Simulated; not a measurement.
Reactions of `B[SiH](C)Cl`.

Program: an electronic-structure code. Geometries: PBE0-D4/def2-TZVP. ΔE: electronic, gas phase. CCSD(T)/CBS is the MP2 limit (def2-TZVPP, def2-QZVPP) plus CCSD(T) − MP2 in def2-TZVPP, frozen cores. This one scheme is used for every species. def2 core potentials past Kr. For Br, I outer-core shells are correlated without core-valence functions, which leaves a few kJ/mol of doubt a bond. Scalar relativity is left out up to krypton. One conformer a species, not always the lowest. Close contacts that the SMILES don't draw, and that count in the energies: O···B 1.66 Å in `BC(O)O`.

Question: Order these by ΔE at CCSD(T)/CBS, lowest first. (An estimate is asked.)
A. `B[SiH](C)Cl` + `C=C(F)B[SiH3]` → `B[SiH](C)B[SiH3]` + `C=C(F)Cl`
B. `B[SiH](C)Cl` + `CF` → `B[SiH](C)CF` + HCl
C. `B[SiH](C)Cl` + `C=CC(O)F` → `B[Si](C)(F)Cl` + `C=CCO`
D. `B[SiH](C)Cl` + `OB(S)Cl` → `BSB(O)Cl` + `C[SiH2]Cl`
E. `B[SiH](C)Cl` + `OC(O)I` → `C[SiH](Cl)I` + `BC(O)O`
F. `B[SiH](C)Cl` + `BCB` → `B[SiH2]Cl` + `BC(B)C`
G. `B[SiH](C)Cl` + HBr → `C[SiH](Cl)Br` + BH₃
H. `B[SiH](C)Cl` + `[CH3][AlH][SiH3]` → `B[SiH](C)C` + `[SiH3][AlH][Cl]`

Answer: C (-44.8 kcal/mol), E (-35.9 kcal/mol), G (-29.1 kcal/mol), D (-24.2 kcal/mol), H (-15.9 kcal/mol), F (+13.1 kcal/mol), B (+28.8 kcal/mol), A (+48.1 kcal/mol).

Largest T1 diagnostic: 0.015, for `B[SiH](C)B[SiH3]`.

Wall-clock times of runs on species here (2 to 15 atoms): PBE0-D4/def2-TZVPP single point (25 runs), 0.2 to 4.1 s each; PBE0-D4/def2-TZVP vibrational analysis (21 runs), 1.5 s to 3.7 min each. They ran on 2 to 4 threads of various AMD EPYC, Arm Neoverse and Intel Xeon processors (where recorded). Some hosts were shared, so the times are rough. The program was a development build.
